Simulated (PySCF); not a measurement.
**NMR parameters of (EtZn-mu-Br)2**

(EtZn-mu-Br)2, C4H10Br2Zn2, point group C1.

Bonds: Zn1-C2, Zn1-Br4, Zn1-Br8, C2-C3, Br4-Zn5, Zn5-C6, Zn5-Br8, C6-C7. C2 carries H9, H10; C3 carries H11, H12, H13; C6 carries H14, H15; C7 carries H16, H17, H18.

GIAO calculations in PySCF on the PBE0-D3(BJ)/def2-SVP structure: isolated species, non-relativistic, equivalent atoms averaged; basis pcSseg-1 (pcSseg-2 on Zn).

(1) Give the isotropic shieldings (ppm) with B3LYP, PBE, PBE0.

(2) And the chemical shifts, against references computed in the same way?

(3) Which part of the shielding of Br4/Br8 depends on the functional?

(4) What couplings does PBE/pcJ-1 (pcSseg-1 on Br, pcSseg-1 on Zn) (without the spin–dipole term) give?

Results:

(1) 
```tsv
atoms	environment	B3LYP	PBE	PBE0
Br4/Br8	bromine bonded to 2 Zn	2513	2424	2565
Zn1/Zn5	Zn bonded to C, 2 Br	1574	1516	1595
C3/C7	carbon bonded to C, 3 H	165.6	166.5	171.8
C2/C6	carbon bonded to C, Zn, 2 H	168.5	166.0	176.5
H11/H12/H13/H16/H17/H18	hydrogen on a carbon bonded to C	30.00	29.80	29.93
H9/H10/H14/H15	hydrogen on a carbon bonded to C, Zn	30.50	30.10	30.48
HOMO–LUMO gap (eV)	–	6.16	4.68	6.63
```

(2) 
| atoms | nucleus, reference | B3LYP | PBE | PBE0 |
| --- | --- | --- | --- | --- |
| Br4/Br8 | 79Br, HBr | 32 | 128 | 20 |
| C3/C7 | 13C, TMS | 13.7 | 13.6 | 12.6 |
| C2/C6 | 13C, TMS | 10.8 | 14.1 | 7.9 |
| H11/H12/H13/H16/H17/H18 | 1H, TMS | 1.38 | 1.40 | 1.34 |
| H9/H10/H14/H15 | 1H, TMS | 0.88 | 1.09 | 0.79 |

(3) Diamagnetic: B3LYP 3127, PBE 3126, PBE0 3127 ppm; paramagnetic: B3LYP -614, PBE -702, PBE0 -562 ppm. The diamagnetic part, set mainly by inner electrons, hardly moves; the paramagnetic part goes with low-lying magnetically allowed excitations and carries the spread.

(4) 1J(C2,H9) = 123.4, 1J(C3,H11) = 120.5, 1J(C2,C3) = 28.9, 2J(H11,H12) = -12.5, 2J(H9,H10) = -11.5, 2J(C3,H9) = -3.4, 2J(C2,H11) = -2.8, 3J(H9,H11) = 8.9 Hz (averaged over equivalent pairs; isotopes 13C, 1H).

Relativistic effects, spin–orbit coupling among them, are left out; they matter for Br and for the light atoms bonded to it.

Time and hardware: 4 timed runs behind this (inputs of 18 atoms) took 81 to 96 s of wall time each, on 2 threads of AMD EPYC 7R43. Among them: PBE/pcSseg-1 Zn:pcSseg-2 NMR shielding, 82 s; B3LYP/pcSseg-1 Zn:pcSseg-2 NMR shielding, 90 s; PBE0/pcSseg-1 Zn:pcSseg-2 NMR shielding, 96 s. Each time covers all that its run computed. The hosts were shared, so the times are rough.
